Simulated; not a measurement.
CH₄F₂GeO, SMILES [F][Ge]([F])([OH])[CH3].

Geometry optimised at r2SCAN-D4/def2-SVP. This is a generated structure with no PubChem entry under its InChIKey; it may be hypothetical. The values are those of a single conformer.

Two levels are set side by side: PBE/def2-SVPD and CAM-B3LYP/def2-SVPD. Energy differences of separate SCF runs at the same geometry; the states with an electron removed or added have multiplicity 2 and 2. Differences are taken from unrounded values.

```json
[
 {"quantity": "vertical ionisation energy (eV)", "PBE": "11.72"},
 {"quantity": "vertical singlet–triplet gap (eV)", "PBE": "7.03"}
]
```

These are the PBE values. What does CAM-B3LYP give? (The exact figures need the calculation; the answer reports its results.)


```
quantity                           CAM-B3LYP  PBE minus CAM-B3LYP
---------------------------------  ---------  -------------------
vertical ionisation energy (eV)        12.65                -0.94
vertical singlet–triplet gap (eV)       7.69                -0.66
```
